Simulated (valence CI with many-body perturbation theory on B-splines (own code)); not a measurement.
E1 transitions of Fm¹⁹⁺

Level of theory: relativistic CI+MBPT: three valence electrons over a frozen Dirac-Fock core [Xe] 4f14 5d10, radial functions for each j: 7 s, 7 p, 7 d, 7 f, 4 g, 2 h, with the one-electron correlation potential Σ1 (screened to all orders), the two-electron term Σ2, the three-electron term Σ3, Breit, model QED; selected single and double excitations, second order for the rest, scaled by the run's own slope (own B-spline code, finite nucleus).

No measured levels were compared; by estimate terms of the open shell hold to a few per cent of their energy, and close levels can change places; configurations with another count of f electrons can be misplaced by thousands of cm⁻¹. Excitations out of the core, of the other parity, are not computed and may begin above about 115 eV (a cautious bound); beyond it only levels of the ground parity were kept, without lifetimes.

Lines 1 to 50 of 533 in falling wavelength, among levels below 925110 cm⁻¹, chosen from the strongest by gf and those to the six lowest levels. Wavelengths and rates use the calculated energies, so an error of 4000 cm⁻¹ moves a line at 62.73 nm by 2.5 % and its rate by three times that or more. Electric multipoles are in the length gauge, E1 and E2 with the static RPA response of the core. Weak lines are less certain than strong ones. Lines between different terms over intervals too small for the method are left out, as are lines whose strength nearly cancels. The highest levels of a list are the least certain.

Levels are named by their leading jj configuration (3d3/2^4 stands for four electrons in 3d with j = 3/2), which in mixed levels can hold well under half, so a name can repeat and another be missing. Letters in brackets count levels of one name in rising energy.

```csv
λ vac (nm),Upper,Lower,A (s⁻¹),S (a.u.)
62.73,(5f5/2 5f7/2 6s) J=9/2 [a],(5f7/2 6s^2) J=7/2,5.96e+06,7.26e-03
53.88,(5f7/2^2 6s) J=1/2,(6s^2 6p1/2) J=1/2,3.53e+07,5.45e-03
52.77,(5f7/2^2 6s) J=9/2,(5f7/2 6s^2) J=7/2,9.76e+06,7.08e-03
50.97,(5f5/2^3) J=5/2,(5f5/2^2 6s) J=3/2,1.17e+07,4.60e-03
46.49,(5f5/2 5f7/2 6s) J=3/2 [b],(5f5/2 6s^2) J=5/2,2.00e+07,3.96e-03
44.19,(5f5/2 6s 6p1/2) J=7/2,(5f7/2 6s^2) J=7/2,4.69e+07,1.60e-02
43.15,(5f5/2 5f7/2^2) J=9/2 [a],(5f5/2^2 6s) J=7/2,9.53e+06,3.78e-03
42.85,(5f5/2 5f7/2^2) J=7/2 [a],(5f5/2^2 6s) J=9/2,1.55e+07,4.81e-03
42.67,(5f5/2 6s 6p1/2) J=5/2 [b],(5f7/2 6s^2) J=7/2,7.71e+07,1.77e-02
42.27,(5f5/2 6s 6p1/2) J=5/2 [a],(5f5/2 6s^2) J=5/2,4.23e+08,9.47e-02
41.58,(5f7/2 6s 6p1/2) J=7/2 [a],(5f7/2 6s^2) J=7/2,3.85e+08,1.09e-01
41.19,(5f7/2 6p1/2 6p3/2) J=9/2 [a],(5f7/2 6s 6p3/2) J=9/2 [b],9.71e+08,3.35e-01
40.99,(5f7/2^2 6s) J=3/2,(5f5/2 6s^2) J=5/2,1.52e+08,2.07e-02
40.69,(5f5/2 5f7/2^2) J=9/2 [c],(5f5/2^2 6s) J=9/2,9.16e+07,3.04e-02
40.60,(5f5/2 5f7/2 6p1/2) J=13/2,(5f7/2^2 6s) J=13/2,3.09e+08,1.43e-01
40.36,(5f5/2 5f7/2^2) J=3/2 [b],(5f5/2^2 6s) J=3/2,4.40e+07,5.71e-03
40.23,(5f5/2 6p1/2 6p3/2) J=9/2,(5f5/2 6s 6p3/2) J=7/2 [b],1.88e+09,6.04e-01
40.23,(5f5/2 6p1/2 6p3/2) J=7/2 [a],(5f5/2 6s 6p3/2) J=5/2 [b],7.17e+08,1.84e-01
40.10,(5f7/2 6p1/2 6p3/2) J=5/2 [a],(5f7/2 6s 6p3/2) J=7/2 [b],6.83e+08,1.30e-01
39.77,(5f7/2 6p1/2 6p3/2) J=9/2 [b],(5f7/2 6s 6p3/2) J=9/2 [b],4.50e+08,1.40e-01
39.61,(5f5/2 5f7/2^2) J=9/2 [c],(5f5/2^2 6s) J=7/2,1.61e+08,4.93e-02
39.60,(5f5/2 6s 6p1/2) J=7/2,(5f5/2 6s^2) J=5/2,3.07e+09,7.53e-01
39.54,(5f5/2 5f7/2^2) J=5/2 [b],(5f5/2^2 6s) J=3/2,1.60e+08,2.94e-02
39.53,(5f5/2 6p1/2 6p3/2) J=7/2 [b],(5f5/2 6s 6p3/2) J=7/2 [b],1.15e+09,2.79e-01
39.47,(5f7/2 6p1/2 6p3/2) J=11/2,(5f7/2 6s 6p3/2) J=9/2 [b],2.28e+09,8.30e-01
39.41,(5f5/2 5f7/2 6p1/2) J=9/2 [a],(5f5/2 5f7/2 6s) J=7/2 [b],1.08e+09,3.26e-01
39.16,(5f7/2 6p1/2 6p3/2) J=7/2 [b],(5f7/2 6s 6p3/2) J=7/2 [b],1.32e+09,3.13e-01
39.03,(5f5/2 5f7/2 6p1/2) J=11/2 [a],(5f5/2 5f7/2 6s) J=9/2 [b],1.93e+09,6.79e-01
39.02,(5f5/2^2 6p1/2) J=9/2,(5f5/2^2 6s) J=9/2,2.85e+09,8.35e-01
38.86,(5f7/2 6p1/2 6p3/2) J=9/2 [b],(5f7/2 6s 6p3/2) J=7/2 [b],1.92e+09,5.56e-01
38.84,(5f7/2 6s 6p1/2) J=9/2,(5f7/2 6s^2) J=7/2,3.28e+09,9.49e-01
38.82,(5f5/2 5f7/2 6p1/2) J=7/2 [a],(5f5/2 5f7/2 6s) J=5/2 [a],1.57e+09,3.63e-01
38.65,(6s 6p1/2 6p3/2) J=5/2,(6s^2 6p3/2) J=3/2,2.43e+09,4.15e-01
38.63,(5f7/2 6p1/2 6p3/2) J=3/2,(5f7/2 6s 6p3/2) J=5/2 [b],2.26e+09,2.57e-01
38.61,(5f5/2 5f7/2 6p1/2) J=13/2,(5f5/2 5f7/2 6s) J=11/2 [b],3.94e+09,1.57e+00
38.59,(5f5/2 6s 6p1/2) J=3/2,(5f5/2 6s^2) J=5/2,2.97e+09,3.36e-01
38.52,(5f7/2 6p1/2 6p3/2) J=5/2 [b],(5f7/2 6s 6p3/2) J=5/2 [b],2.00e+09,3.39e-01
38.52,(5f5/2 5f7/2 6p1/2) J=7/2 [a],(5f5/2 5f7/2 6s) J=9/2 [b],1.22e+09,2.75e-01
38.51,(5f7/2^2 6p1/2) J=7/2,(5f7/2^2 6s) J=7/2,1.75e+09,3.95e-01
38.38,(5f5/2 6s 6p1/2) J=5/2 [b],(5f5/2 6s^2) J=5/2,3.50e+09,5.86e-01
38.36,(5f5/2 5f7/2 6p1/2) J=1/2,(5f5/2 5f7/2 6s) J=3/2 [b],4.11e+09,2.29e-01
38.33,(5f5/2 5f7/2 6p1/2) J=5/2 [a],(5f5/2 5f7/2 6s) J=7/2 [b],1.50e+09,2.51e-01
38.25,(5f5/2 5f7/2 6p1/2) J=5/2 [a],(5f5/2 5f7/2 6s) J=5/2 [a],1.84e+09,3.06e-01
38.24,(5f5/2^2 6p1/2) J=5/2,(5f5/2^2 6s) J=5/2,3.03e+09,5.01e-01
38.18,(5f7/2^2 6p1/2) J=11/2,(5f5/2 5f7/2 6s) J=11/2 [b],2.29e+09,7.56e-01
38.17,(5f7/2 6s 6p1/2) J=5/2,(5f7/2 6s^2) J=7/2,3.43e+09,5.64e-01
38.05,(5f5/2 6p1/2 6p3/2) J=5/2 [b],(5f5/2 6s 6p3/2) J=5/2 [b],1.20e+09,1.96e-01
38.03,(5f5/2^2 6p1/2) J=9/2,(5f5/2^2 6s) J=7/2,4.68e+09,1.27e+00
37.99,(5f5/2 5f7/2 6p1/2) J=3/2 [a],(5f5/2 5f7/2 6s) J=5/2 [b],4.87e+09,5.27e-01
37.93,(5f5/2 5f7/2 6p1/2) J=3/2 [a],(5f5/2 5f7/2 6s) J=3/2 [a],1.98e+09,2.13e-01
```

Cost: the calculation behind this took 1.9 min (wall time) on one thread of Intel Xeon at 2.3 GHz. The host was shared, so the time is rough.
